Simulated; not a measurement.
The numbers below are computed, except where a source is named.
Ionisation of Cf3+, [Rn] 5f9, to Cf4+, [Rn] 5f8, under several functionals. Scalar-relativistic Kohn-Sham, spin-polarised, spherical densities, finite nucleus; open shells are filled with parallel spins first (spin-orbit coupling, left out, can overturn this in heavy ions); a radial shooting solver on a logarithmic mesh with Libxc functionals.

| functional | E(Cf3+) (hartree) | Exc (hartree) | IE (eV) | -e(HOMO) (eV) | <r> HOMO (bohr) | IE error (eV) |
|---|---|---|---|---|---|---|
| r2SCAN | -32915.4218 | -529.3552 | 37.991 | 30.359 | 1.140 | +0.291 |
| TASK exchange with Perdew-Wang LDA correlation | -32913.1802 | -525.3541 | 37.376 | 29.701 | 1.129 | -0.324 |
| exchange-only r2SCAN | -32909.2447 | -523.0949 | 36.177 | 28.619 | 1.145 | -1.523 |
| MS2 meta-GGA | -32910.9622 | -526.9784 | 38.706 | 31.041 | 1.138 | +1.006 |

NIST Atomic Spectra Database: 37.7 eV (semi-empirical). Closest: r2SCAN. The Delta-SCF values span 2.53 eV, the total energies 6.18 hartree. The highest occupied level is 5f. Open shells are spherical and high-spin; term and fine-structure splittings are not resolved. Spin-orbit splitting is averaged out at the scalar-relativistic level.

Timing: 8 timed runs behind this needed 0.3 to 0.35 s of wall time each (median 0.33 s), on one thread (processor not recorded).
